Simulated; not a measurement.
Ga2(mu-NH2)2(Me)4 (C4H16Ga2N2), SMILES [CH3][Ga]([CH3])[NH2].[CH3][Ga]([CH3])[NH2] (of the two monomers; the molecule is their bridged dimer), neutral, multiplicity 1.

Coordinates come from a PBE0-D3(BJ)/def2-SVP optimisation. The isomer is the one that the SMILES or the coordinates give; other isomers of the formula were not compared. The values are those of a single conformer.

Two levels are set side by side: PBE/def2-SVPD and PBE0/def2-SVPD. Energy differences of separate SCF runs at the same geometry; the states with an electron removed or added have multiplicity 2 and 2. Differences are taken from unrounded values.

```tsv
quantity	PBE0
vertical ionisation energy (eV)	8.85
vertical singlet–triplet gap (eV)	5.98
```

Task: What does PBE give, and how far is it from PBE0? (Estimate from the structure and the level; the computed values follow.)

Result: 
| quantity | PBE | PBE minus PBE0 |
|---|---|---|
| vertical ionisation energy (eV) | 8.34 | -0.51 |
| vertical singlet–triplet gap (eV) | 5.24 | -0.74 |
